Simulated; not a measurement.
PBE against CCSD(T) for [CdH3]−, multiplicity 1. Each level is taken at its own relaxed geometries (where no basis is named, def2-TZVPD with def2 ECPs; no orbitals frozen; DFT functionals carry a dispersion term only where D3 is named).

The structure compared is the lowest at CCSD(T) among those that both levels reach and that pass the checks made (modes over 15 cm⁻¹, clear bonding, no singlet with degenerate open orbitals and, where defined, T1 under 0.022 for singlets or 0.03 for open shells and <S²> within 0.1 of the pure value). Its geometry at CCSD(T):

```xyz
4

Cd     0.0000     0.0000     0.0000
H      1.7894     0.0000     0.0000
H     -0.8947     1.5497     0.0000
H     -0.8947    -1.5497     0.0000
```
Charge -1, spin multiplicity 1.

```
quantity                                 PBE    MP2  CCSD(T)  PBE − CCSD(T)
-------------------------------------  -----  -----  -------  -------------
mean Cd–H bond (Å)                     1.803  1.760    1.789         +0.013
highest mode (cm⁻¹)                     1432   1538     1462            -30
harmonic zero-point energy (kcal/mol)   8.10   8.69     8.28          -0.18
```

The ab initio and DFT runs are restricted. Only some starts were tried; other isomers or loose complexes may lie lower. Modes are matched by rank, not by symmetry. 

CCSD(T) is a level with limits of its own, so these are differences from it and not errors. Differences are taken before rounding.
Like structures have the same bonds, angles within 12° and torsions within 30°; open shells and d-metal species must also agree within 0.045 Å and 12 % in the top mode, and such a diatomic may not be both longer by over 0.015 Å and stiffer by over 3 % at one level, to screen out the grossest mismatches of electronic state.
CCSD(T): Frozen orbitals beyond the core potentials: 0.
Bonds are judged by distance (1.2 times the sum of covalent radii, 1.32 for bridging hydrogen, 1.5 where pieces are held stiffly; atoms across a flat four-ring of two O, N, S or halogen bridges, and doubly bridged s-block atoms, are not joined).
